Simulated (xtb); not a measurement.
The xtb input:
```
$ xtb coord --gfn 2 --chrg -1 --json

# file coord
$coord
     -0.2327029537      -0.0206936538       1.7103276206  c
     -0.0025548152       2.7716100954      -0.3435835600  cl
     -0.0147983508      -2.7621997317      -0.4122042399  cl
      1.6912216391      -0.0358141840       2.5864267240  h
$end
```

Question: What does this run give for the partial charges in atom order, total energy, HOMO-LUMO gap?

Answer: 
```yaml
partial_charges_in_atom_order: C1 -0.10, Cl2 -0.42, Cl3 -0.42, H4 -0.06
total_energy: -11.9178 Eh
HOMO-LUMO gap: 4.92 eV
```
